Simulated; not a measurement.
The numbers below are computed, except where a source is named.
All-electron atom: Es XXXII in [Kr] 4d10 4f14 5s2 5p4 5d2 (not the ground configuration).

Code: a radial shooting solver on a logarithmic mesh with Libxc functionals. Model: Dirac Kohn-Sham, BLYP, spin-unpolarised, spherical densities, point nucleus; open shells fill j = l - 1/2 first.

Energy parts (eV):
| part | energy |
|---|---|
| total | -913976.14 |
| kinetic | 1179644.04 |
| electron-nucleus | -2351076.84 |
| Hartree | 271465.07 |
| exchange-correlation | -14008.41 |

Orbitals (lengths in bohr, moments of r in powers of bohr):
| orbital | occ. | eigenvalue (eV) | <r^2> | small-component weight |
|---|---|---|---|---|
| 1s1/2 | 2 | -139910.4 | 0.0002104 | 1.52e-01 |
| 2s1/2 | 2 | -27628.34 | 0.003062 | 3.64e-02 |
| 2p1/2 | 2 | -26720.16 | 0.002075 | 3.65e-02 |
| 2p3/2 | 4 | -21159.38 | 0.003232 | 2.99e-02 |
| 3s1/2 | 2 | -7800.397 | 0.01986 | 1.27e-02 |
| 3p1/2 | 2 | -7391.282 | 0.01771 | 1.26e-02 |
| 3p3/2 | 4 | -6081.880 | 0.02372 | 1.06e-02 |
| 3d3/2 | 4 | -5460.647 | 0.01761 | 1.05e-02 |
| 3d5/2 | 6 | -5207.199 | 0.01918 | 1.01e-02 |
| 4s1/2 | 2 | -2706.947 | 0.08978 | 4.78e-03 |
| 4p1/2 | 2 | -2519.077 | 0.08862 | 4.68e-03 |
| 4p3/2 | 4 | -2159.327 | 0.1135 | 3.93e-03 |
| 4d3/2 | 4 | -1868.734 | 0.1098 | 3.72e-03 |
| 4d5/2 | 6 | -1803.848 | 0.1171 | 3.55e-03 |
| 4f5/2 | 6 | -1422.413 | 0.1039 | 3.22e-03 |
| 4f7/2 | 8 | -1404.095 | 0.1071 | 3.15e-03 |
| 5s1/2 | 2 | -1233.567 | 0.3316 | 1.88e-03 |
| 5p1/2 | 2 | -1152.286 | 0.3451 | 1.80e-03 |
| 5p3/2 | 2 | -1040.181 | 0.4194 | 1.58e-03 |
| 5d3/2 | 2 | -916.1884 | 0.4537 | 1.44e-03 |
| 5d5/2 | 0 | -896.1625 | 0.4752 | 1.40e-03 |

The highest occupied level is 5d3/2 at -916.19 eV. Summed over all electrons, <r^2> = 6.912 bohr^2, which gives a Langevin (diamagnetic) susceptibility term of -5.47 x 10^-6 cm^3/mol. The density falls to 0.001 e/bohr^3 at r = 1.41 bohr.

Run on one thread of a shared host, so times are rough (Arm Neoverse V2): 0.15 s of CPU time, 0.15 s wall, 14 iterations on 2476 mesh points.
